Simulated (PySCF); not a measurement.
Work out the structure from these simulated measurements.

Elements present: C, H, N and Si. Monoisotopic mass: 143.0335 u.

- Polarisability: 104.9 au [PBE0/def2-SVPD]
- UV, strongest line: among the 8 lowest singlet transitions: S4 at 6.14 eV (202 nm, f = 0.094) [TDDFT PBE0/def2-SVPD]
- 13C NMR: chemical shifts (computed TMS as zero) by class: 146.7 (1 C), 123.9 (1 C), 95.1 (1 C) ppm [GIAO PBE0/pcSseg-1]
- Dipole: 4.14 D [PBE0/def2-SVPD]
- 1H NMR: chemical shifts (computed TMS as zero) by class: 7.19 (1 H), 4.98 (1 H), 4.56 (3 H), 4.53 (1 H), 4.39 (1 H), 1.31 (2 H) ppm [GIAO PBE0/pcSseg-1]
- Rotational structure: rotational constants A, B, C: 1.965, 1.027, 0.764 GHz [GFN2-xTB]
- NMR, other nuclei: isotropic shieldings of nuclei other than C and H, by class: -95 (1 N), 175 (1 N), 230 (1 N), 397 (1 Si), 415 (1 Si) ppm [GIAO PBE0/pcSseg-1]
- Triplet: lowest triplet excitation (Tamm–Dancoff): 4.16 eV [TDA PBE0/def2-SVPD]
- UV, first state: lowest singlet excitation: 4.98 eV (249 nm, f = 0.007) [TDDFT PBE0/def2-SVPD]

Electronic properties: PySCF, gas phase, density fitting. Levels stand in brackets. One conformer (not necessarily the lowest) at the GFN2-xTB geometry, without solvent, vibrations or thermal averaging. NMR classes are plain means over equivalent atoms (diastereotopic ones count apart unless rotation or inversion swaps them), as if these changed places fast.

Question: Which formula fits the mass and the elements?

Answer: C3H9N3Si2 (calculated 143.0335). No other formula that holds each of these elements comes within 0.0003 u with a fitting electron parity and a possible valence count.

Question: Propose a structure and show how it fits.

Answer: Numbering: `[CH2:1]=[CH:2][N:3]([SiH3:4])[Si@H:5]([NH2:6])[C:7]#[N:8]`. Its formula, C3H9N3Si2, gives 3 degrees of unsaturation: 0 rings and 3 π bonds in the structure found. 3 carbons fall into 3 classes; from least to most shielded: vinylic carbon bearing nitrogen [C2] (146.7 ppm), cyano carbon [C7] (123.9 ppm), terminal =CH2 carbon [C1] (95.1 ppm). Hydrogen classes from least to most shielded: 1 H on a vinylic carbon bearing nitrogen, C2 (7.19 ppm), 1 H on an SiH silicon, Si5 (4.98 ppm), 3 H on an SiH3 silicon, Si4 (4.56 ppm), 1 H on a terminal =CH2 carbon, C1 (4.53 ppm), 1 H on a terminal =CH2 carbon, C1 (4.39 ppm), 2 H on a silicon-bound nitrogen, N6 (1.31 ppm, a mean of values up to 0.6 ppm apart in this geometry). The other shieldings belong to: -95 ppm, cyano nitrogen [N8]; 175 ppm, nitrogen bridging silicon atoms [N3]; 230 ppm, silicon-bound nitrogen [N6]; 397 ppm, SiH silicon [Si5]; 415 ppm, SiH3 silicon [Si4]. S1 is mainly HOMO→LUMO (weight 0.95); the largest Löwdin shares of the orbital it empties are 0.32 on the terminal =CH2 carbon, 0.28 on the nitrogen bridging silicon atoms and 0.20 on the vinylic carbon bearing nitrogen, of the orbital it fills 0.23 on the cyano nitrogen, 0.23 on the cyano carbon, 0.20 on the SiH silicon and 0.06 on an Si–H hydrogen. The optimised geometry has point group C1 and is an asymmetric top. Structure: `C=CN([SiH3])[Si@H](N)C#N`. Computed isomers that give other values at the same levels: `N#C[C@@H]1C[Si@@H]1[SiH](N)N` (13C chemical shifts (computed TMS as zero) by class: 132.6 (1 C), 7.9 (1 C), -8.7 (1 C) ppm); `N#C[C@@H]1C[Si@H]1[SiH](N)N` (13C chemical shifts (computed TMS as zero) by class: 128.7 (1 C), 7.0 (1 C), -7.2 (1 C) ppm); `[SiH3]C[SiH2]c1ncn[nH]1` (13C chemical shifts (computed TMS as zero) by class: 156.4 (1 C), 154.0 (1 C), -15.1 (1 C) ppm). The assignments are read from this structure; whether some other isomer fits the data as well wasn't checked. The mirror image fits equally.

Conformer computed: `[CH2:1]=[CH:2][N:3]([SiH3:4])[Si@H:5]([NH2:6])[C:7]#[N:8]`: C1–C2–N3–Si4 7°, C2–N3–Si5–N6 97°, H–N6–Si5–N3 67°, H–N6–Si5–N3 -80°.

Wall times with 17 atoms in the input: PBE0/pcSseg-1 NMR shielding (4 runs), 58 s to 1.8 min each; TDDFT PBE0/def2-SVPD, 1.9 min. They ran on one thread of Arm Neoverse N1 or Intel Xeon at 2.5 GHz. The times give a sense of scale, and aren't a controlled comparison. The hosts were shared with other jobs.
